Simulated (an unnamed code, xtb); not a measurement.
Final energies of SiCl(OH)3, multiplicity 1 in kcal/mol relative to the start "square planar, trans Cl/O, O/O", each level at its own relaxed geometry (xtb for GFN2-xTB, else the unnamed code in def2-TZVP; the unnamed code runs restricted). A star marks a level that ends at another structure (bonds, symmetry or shape) than PBE0. An optimiser finds the nearest stationary point, so a lower structure may exist.

The structure taken as zero, at PBE0/def2-TZVP:

```xyz
8

Si     0.0204    -0.0045    -0.0200
Cl     1.4767    -0.3262    -1.4409
O      0.3897     1.3185     0.8388
H      0.5502     2.1355     0.3646
O     -1.4089     0.2064    -0.7527
H     -1.7100    -0.4704    -1.3606
O     -0.0607    -1.2864     0.9672
H      0.7429    -1.5728     1.4037
```
Charge 0, spin multiplicity 1.

```json
[
 {"start": "square pyramidal with the centre at the apex", "ends at PBE0 as": "same bonds, tetrahedral (C1); against the zero: another conformation, Cl–Si–O–H torsions 42/80/162° against 54/55°", "GFN2-xTB": "0.0*", "PBE": "0.0*", "PBE0": "?"},
 {"start": "seesaw, trans Cl/O", "ends at PBE0 as": "same bonds, tetrahedral (C1); against the zero: another conformation, Cl–Si–O–H torsions 42/80/162° against 54/55°", "GFN2-xTB": "0.0*", "PBE": "0.5", "PBE0": "?"},
 {"start": "square planar, trans Cl/O, O/O", "ends at PBE0 as": "same bonds, tetrahedral (C3)", "GFN2-xTB": "0.0", "PBE": "0.0", "PBE0": "0.0"}
]
```

Q: Estimate the withheld PBE0 energies.

A: 
- square pyramidal with the centre at the apex, PBE0: 0.4
- seesaw, trans Cl/O, PBE0: 0.4

* square pyramidal with the centre at the apex, GFN2-xTB: same bonds, tetrahedral (C3); against PBE0: another conformation, Cl–Si–O–H torsions 72° against 42/80/162°.
* square pyramidal with the centre at the apex, PBE: same bonds, tetrahedral (C3); against PBE0: another conformation, Cl–Si–O–H torsions 53° against 42/80/162°.
* seesaw, trans Cl/O, GFN2-xTB: same bonds, tetrahedral (C3); against PBE0: another conformation, Cl–Si–O–H torsions 72° against 42/80/162°.
